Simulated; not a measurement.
The numbers below are computed, except where a source is named.
All-electron atom: Li2+ in 1s0.5 2p0.5 (fractional occupations, a model configuration).

Code: a radial shooting solver on a logarithmic mesh with Libxc functionals. Model: scalar-relativistic Kohn-Sham, LDA (Slater exchange, Perdew-Wang correlation), spin-polarised, spherical densities, point nucleus; open shells are filled with parallel spins first.

Energy parts (hartree):
| part | energy |
|---|---|
| total | -2.79814 |
| kinetic | 2.78340 |
| electron-nucleus | -5.59258 |
| Hartree | 0.46878 |
| exchange-correlation | -0.45774 |

Orbitals (lengths in bohr, moments of r in powers of bohr; <r^-3> diverges for s and p1/2):
orbital,occ.,eigenvalue (hartree),<r^4>,<r^-3>
1s up,0.5,-4.13929,0.2737,-
2p up,0.5,-0.81436,29.55,0.9285

The highest occupied level is 2p up at -22.160 eV. Summed over all electrons, <r^2> = 2.143 bohr^2, which gives a Langevin (diamagnetic) susceptibility term of -1.7 x 10^-6 cm^3/mol. Spin moment in Bohr magnetons: 1. The density falls to 0.001 e/bohr^3 at r = 2.76 bohr.

The calculation behind this took 0.05 s of wall time on one thread (processor not recorded).
